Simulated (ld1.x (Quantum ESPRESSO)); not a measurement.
**H: TM pseudisation with Wu–Cohen, scalar-relativistic reference atom.**

H, norm-conserving Troullier–Martins (Kleinman–Bylander form), made with ld1.x (Quantum ESPRESSO) 7.5 (Wu–Cohen, scalar-relativistic). Core none, reference 1s1. Waves: 1s (bound): rc 0.85 bohr; 2p channel at -0.05 Ry: rc 0.85 bohr. Local part: all-electron potential smoothed inside 0.65 bohr (lloc = -1). Core correction: none.

(1) Estimate the cutoffs (Ry, on a coarse ladder) from which the occupation-weighted sum of valence levels, in a spherical-Bessel basis at the reference potential, stays within 10 and 1 mRy of its value at 400 Ry.

(2) Does the potential have ghost states?

Results:

(1) 30 Ry and 60 Ry.

(2) No extra level below or beside the all-electron valence levels (s, p, d, f tested).

Cost: the calculation behind this took 0.25 s (wall time) on one thread (processor not recorded).
